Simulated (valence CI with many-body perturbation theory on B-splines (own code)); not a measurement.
**From CI to CI+MBPT in Lv51+**

Computed by relativistic CI+MBPT: five valence electrons over a frozen Dirac-Fock core [Kr] 4d10 4f14, radial functions for each j: 9 s, 9 p, 8 d, 6 f, 3 g, 1 h, with the one-electron correlation potential Σ1, the two-electron term Σ2, the three-electron term Σ3, Breit, model QED; selected CI, second order for the rest (own B-spline code, finite nucleus).

The last digits are not significant, and no measured levels were compared; by estimate large intervals hold to a few tenths of a per cent, small ones and those within an open d or f shell to about a per cent. The list stops below the first excitations out of the core. The start configuration was taken from a lighter ion of the sequence.

Each rung adds one term. CI alone is the Dirac-Coulomb CI over the frozen core; QED comes last and gives the full result, which names the levels. Energies are above (5s^2 5p1/2^2 5p3/2) J=3/2 on the same rung, in eV.

Levels are named by their leading jj configuration (3d3/2^4 stands for four electrons in 3d with j = 3/2), which in mixed levels can hold well under half, so a name can repeat and another be missing.

| Level | CI alone | + Σ1 | + Σ2 | + Σ3 | + Breit | Full |
| --- | --- | --- | --- | --- | --- | --- |
| (5s^2 5p1/2^2 5d3/2) J=3/2 | 184.21 | 184.32 | 184.31 | 184.32 | 184.14 | 183.45 |
| (5s^2 5p1/2^2 5d5/2) J=5/2 | 247.18 | 247.52 | 246.90 | 246.94 | 246.04 | 245.45 |
| (5s^2 5p1/2 5p3/2^2) J=3/2 | 338.95 | 340.29 | 341.46 | 341.54 | 337.83 | 337.82 |
| (5s^2 5p1/2 5p3/2^2) J=5/2 | 343.53 | 344.87 | 345.93 | 345.98 | 342.24 | 342.24 |
| (5s^2 5p1/2 5p3/2^2) J=1/2 | 350.30 | 351.65 | 352.51 | 352.55 | 348.86 | 348.85 |

(1) How does the ionisation energy move along the ladder, and which term matters most?

Answers

(1) CI alone 2272.4, + Σ1 2274.7, + Σ2 2276.2, + Σ3 2276.0, + Breit 2273.9, + QED 2273.4 eV. The largest step is Σ1, 2.4 eV.

The run behind this took 81 s of wall time on one thread of Intel Xeon 6975P-C (Granite Rapids). The host was shared with other jobs, which can slow a run.
